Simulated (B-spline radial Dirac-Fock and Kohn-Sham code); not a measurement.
## Form factor and incoherent scattering function of Ca²⁺

System: calcium as Ca²⁺ in the configuration 1s2 2s2 2p6 3s2 3p6, inside a Watson sphere of charge -2 and radius 1.6 Å (a model of the Madelung potential; inside it an electron's potential energy is raised by 18.0 eV).

These are calculated numbers from a radial finite-basis atomic code; the model is Dirac-Fock orbitals of the configuration average with a finite nucleus. f₀ is the Fourier transform of the spherical electron density, S the Waller-Hartree incoherent function, and s = sin θ/λ.

```
s (Å⁻¹)      f₀       S
      0  18.000   0.000
   0.09  17.125   1.003
   0.11  16.725   1.437
   0.13  16.270   1.912
   0.15  15.771   2.413
   0.18  14.967   3.183
   0.21  14.128   3.944
   0.25  13.014   4.907
    0.3  11.711   6.001
   0.36  10.369   7.144
   0.42   9.302   8.109
    0.5   8.262   9.152
   0.59   7.462  10.061
    0.7   6.764  10.937
   0.82   6.128  11.747
   0.97   5.362  12.645
   1.15   4.467  13.577
   1.36   3.544  14.448
   1.61   2.703  15.206
    1.9   2.064  15.803
   2.25   1.626  16.275
   2.66   1.360  16.655
   3.15   1.178  16.990
```

f₀ starts at the number of electrons, 18, and has fallen to half at s ≈ 0.44 Å⁻¹. The sum of ⟨r²⟩ over the electrons is 15.41 bohr².
